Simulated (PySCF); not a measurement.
C$_{4}$H$_{12}$O$_{4}$Ti (SMILES C[O][Ti]([O]C)([O]C)[O]C), singlet, at a GFN2-xTB geometry (such geometries of metal compounds can be far from the true shape). Base run: DF-HF/STO-3G run with PySCF.

PySCF was given this input:
```python
from pyscf import gto, scf

mol = gto.M(
    atom='''
Ti    0.19602624   -0.03307698    0.08517431
O    -1.51939867    0.14731289    0.35357079
C    -1.98994423    0.64490125    1.57025692
H    -1.59867019    1.66230384    1.74866106
H    -3.08982221    0.68845792    1.54398018
H    -1.68060457   -0.00915351    2.40409188
O     0.33180974   -0.84766475   -1.42954178
C    -0.42435284   -0.66480244   -2.58306497
H     0.01990371    0.11992038   -3.21776086
H    -0.44832220   -1.60085573   -3.16140320
H    -1.46054878   -0.38028409   -2.32597764
O     0.88996103   -0.95604241    1.37931825
C     0.88730172   -2.34777466    1.38082381
H     1.41376826   -2.74208824    0.49486502
H     1.39712590   -2.71598517    2.28409083
H    -0.14871883   -2.73233309    1.38303900
O     0.89298050    1.55622209    0.11421783
C     0.65260328    2.51505484   -0.86437782
H    -0.40364078    2.48363879   -1.19361958
H     0.86303675    3.51669816   -0.45871038
H     1.30744687    2.35447787   -1.73743967
''',
    basis='sto-3g',
    verbose=5,
)

mf = scf.RHF(mol)
mf = mf.density_fit(auxbasis='def2-universal-jkfit')
mf.kernel()
```

Variants of this job, named by their change:

| change | basis functions | E (Eh) | HOMO (eV) | HOMO-LUMO gap (eV) | dipole (D) |
|---|---|---|---|---|---|
| base | 70 | -1292.11896 | -8.47 | 18.32 | 1.27 |
| basis = LANL2DZ | 118 | -515.44608 | -11.79 | 13.08 | 2.34 |
| basis = pcseg-0 | (withheld) | (withheld) | -11.66 | (withheld) | (withheld) |
| basis = 6-31G | 123 | -1306.18346 | -11.68 | 14.70 | 2.36 |
| basis = 3-21G | 123 | -1299.82217 | -11.44 | 13.95 | 2.18 |
| basis = def2-SV(P) | 160 | -1305.91868 | -11.80 | 14.14 | 1.85 |
| basis = 6-31G* | 170 | -1306.37153 | -11.67 | 14.63 | 1.79 |
| basis = def2-SVP | 203 | (withheld) | (withheld) | (withheld) | (withheld) |
| basis = pc-1 | 203 | -1306.24427 | -11.84 | 15.32 | 1.96 |
| basis = pcseg-1 | 203 | -1306.17599 | -11.84 | 14.63 | 1.96 |
| basis = 6-31G** | 206 | -1306.39151 | -11.66 | 14.60 | 1.79 |
| basis = cc-pVDZ | (withheld) | (withheld) | (withheld) | 13.95 | (withheld) |

**Question.** Some entries are withheld; supply them.

**Answer.** 
- basis = pcseg-0, basis functions: 120
- basis = pcseg-0, E (Eh): -1303.38783
- basis = pcseg-0, HOMO-LUMO gap (eV): 14.67
- basis = pcseg-0, dipole (D): 2.35
- basis = def2-SVP, E (Eh): -1305.97973
- basis = def2-SVP, HOMO (eV): -11.77
- basis = def2-SVP, HOMO-LUMO gap (eV): 14.08
- basis = def2-SVP, dipole (D): 1.81
- basis = cc-pVDZ, basis functions: 215
- basis = cc-pVDZ, E (Eh): -1306.48800
- basis = cc-pVDZ, HOMO (eV): -11.73
- basis = cc-pVDZ, dipole (D): 1.78

Totals compare only among sets that treat the same electrons; sets with core potentials leave the core out.
